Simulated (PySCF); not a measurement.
These compounds are isomers of formula C$_{8}$H$_{12}$.

A. SMILES C=C1CC(C)(C)C1=C
B. SMILES C(=C/C(C(=C)C)=C)/C
C. `CC=C=CC1CCC1`

Spectrum 1. ¹³C{¹H} NMR (computed): δ 156.1 (C), 151.7 (C), 139.2 (CH), 138.6 (CH), 124.2 (CH2), 119.1 (CH2), 24.1 (CH3), 21.7 (CH3).

Spectrum 2. ¹³C{¹H} NMR (computed): δ 214.7 (C), 103.0 (CH), 90.6 (CH), 38.0 (CH), 29.8 (CH2), 18.9 (CH3), 17.5 (CH2).

Spectrum 3. ¹³C{¹H} NMR (computed): δ 165.8 (C), 151.9 (C), 113.3 (CH2), 107.9 (CH2), 44.0 (CH2), 40.8 (C), 29.5 (CH3).

Calculated, not measured (PySCF): GFN2-xTB geometry, shielding tensors at PBE0/pcSseg-1 (GIAO). Equivalent nuclei averaged, in vacuum, non-relativistic Hamiltonian, one computed conformer.

δ = σ(ref) − σ, references computed at the same level: TMS for ¹³C (σref 186.93). Shifts are as computed. Against solution values, carbons near 30 ppm lie about +3 ppm off and those near 130 ppm about +5 ppm. Of 1211 compounds with measured shifts, 218 miss one by over three times the rms of a fit or turn the order of signals round; such compounds aren't used in these exercises.

**Question.** Which spectrum belongs to which compound?

**Answer.** 1–B, 2–C, 3–A.

- Spectrum 1 (B): 8 ¹³C signals; δC 156.1 is a fully substituted alkene carbon; δC 151.7 is a fully substituted alkene carbon.
- Spectrum 2 (C): 7 ¹³C signals; δC 214.7 is a central carbon of an allene; δC 38.0 is an allylic sp3 CH.
- Spectrum 3 (A): 7 ¹³C signals; δC 151.9 is a fully substituted alkene carbon; δC 113.3 is a terminal =CH2 carbon.

Timing: 3 timed runs behind this (PBE0/pcSseg-1 NMR shielding; inputs of 20 atoms) took 24 s to 2.3 min of wall time each, on one thread of Arm Neoverse V2 (where recorded). Some hosts were shared with other jobs.
